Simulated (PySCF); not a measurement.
Input for PySCF:
```python
from pyscf import gto, scf

mol = gto.Mole()
mol.atom = '''
    C     0.000233   -0.000387    0.115316
    C    -0.001963    1.478902   -0.016333
    C     1.282761   -0.737245   -0.017130
    C    -1.281036   -0.741762   -0.001923
    H     0.005337    1.792035   -1.069507
    H    -0.892102    1.910426    0.440060
    H     0.880403    1.913912    0.452315
    H     1.561752   -0.879420   -1.070313
    H     2.097549   -0.191163    0.457676
    H     1.213157   -1.727075    0.432463
    H    -1.567902   -0.892161   -1.051871
    H    -1.204589   -1.728453    0.453674
    H    -2.093569   -0.195149    0.475924
'''
mol.basis = 'pcseg-1'
mol.charge = 0
mol.spin = 1
mol.verbose = 4
mol.build()

mf = scf.UHF(mol)
mf = mf.density_fit(auxbasis='def2-universal-jkfit')
mf.kernel()
```

Question: What is the computed number of basis functions (DF-HF/pcseg-1 run with PySCF)?

Answer: 101

Question: What is the computed Mulliken (on the basis functions themselves) charges in atom order (DF-HF/pcseg-1)?

Answer: C1 -0.50, C2 -0.12, C3 -0.12, C4 -0.12, H5 0.09, H6 0.10, H7 0.10, H8 0.09, H9 0.10, H10 0.10, H11 0.09, H12 0.10, H13 0.10

Question: Give the total energy at the level DF-HF/pcseg-1.

Answer: -4262.1915 eV

These values belong to the state on which the SCF converged, which isn't shown to be the lowest.
